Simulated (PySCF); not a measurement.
Al(H)(F)2(NH3) (AlF2H4N), SMILES N.[F][AlH][F] (of its parts, which are bonded in the computed structure), neutral, multiplicity 1. Atoms are numbered in the order given.

```xyz
8

Al    -0.3095     0.4477     0.0000
H     -0.3218     2.0282     0.0000
F     -0.7361    -0.3541     1.4214
F     -0.7361    -0.3541    -1.4214
N      1.6566    -0.1085     0.0000
H      2.3346     0.6587     0.0000
H      1.8313    -0.6871     0.8281
H      1.8313    -0.6871    -0.8281
```
Charge 0, spin multiplicity 1.

Coordinates come from a TPSSh-D3(BJ)/def2-SVP optimisation.

The numbers are results of B3LYP/def2-TZVPD (PySCF), not measurements.

Mulliken values depend strongly on the basis, most of all with diffuse functions as here. ESP charges are fitted to the potential on shells at 1.4 to 2.0 van der Waals radii. Atomic charges (e):

| atom | IAO | meta-Löwdin | Mulliken | ESP fit |
|---|---|---|---|---|
| Al1 | (withheld) | 1.08 | 0.55 | 1.12 |
| H2 | -0.27 | -0.20 | -0.14 | -0.34 |
| F3 | (withheld) | -0.59 | -0.40 | -0.50 |
| F4 | (withheld) | -0.59 | -0.40 | -0.50 |
| N5 | (withheld) | -0.50 | -0.54 | -0.83 |
| H6 | 0.30 | 0.26 | 0.32 | 0.34 |
| H7 | 0.30 | 0.27 | 0.30 | 0.36 |
| H8 | 0.30 | 0.27 | 0.30 | 0.36 |

Task: Some entries are withheld; supply them. (An estimate is asked for; the answer gives what the named calculation found.)

Result: 
- Al1, IAO: 1.23
- F3, IAO: -0.61
- F4, IAO: -0.61
- N5, IAO: -0.64
